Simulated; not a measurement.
Results at the PBE0-D4/def2-TZVP geometry: LUMO energy (PBE0/def2-TZVPP) -0.67 eV; size of the dipole moment (ωB97M-V/def2-TZVPP) 2.13 D; size of the dipole moment (PBE/def2-TZVPP) 1.93 D.

Each molecule was computed in one conformer, which needn't be the lowest.

(1) Which molecule gave them?
A. `[F][GeH]1[BH][CH2]1`
B. `FC[SiH2]I`
C. `N[SiH](O)BO`
D. `O=[CH][SnH2][OH]`

Answers

(1) B. The others give `N[SiH](O)BO`: -0.98, 2.87, 2.82; `O=[CH][SnH2][OH]`: -1.79, 3.05, 2.75; `[F][GeH]1[BH][CH2]1`: -1.69, 1.73, 1.64.

Wall times of runs on species here: PBE0-D4/def2-TZVP vibrational analysis (2 runs), 1.7 to 2.3 min each. They ran on 2 threads of Arm Neoverse V2. Shared hosts; development build.
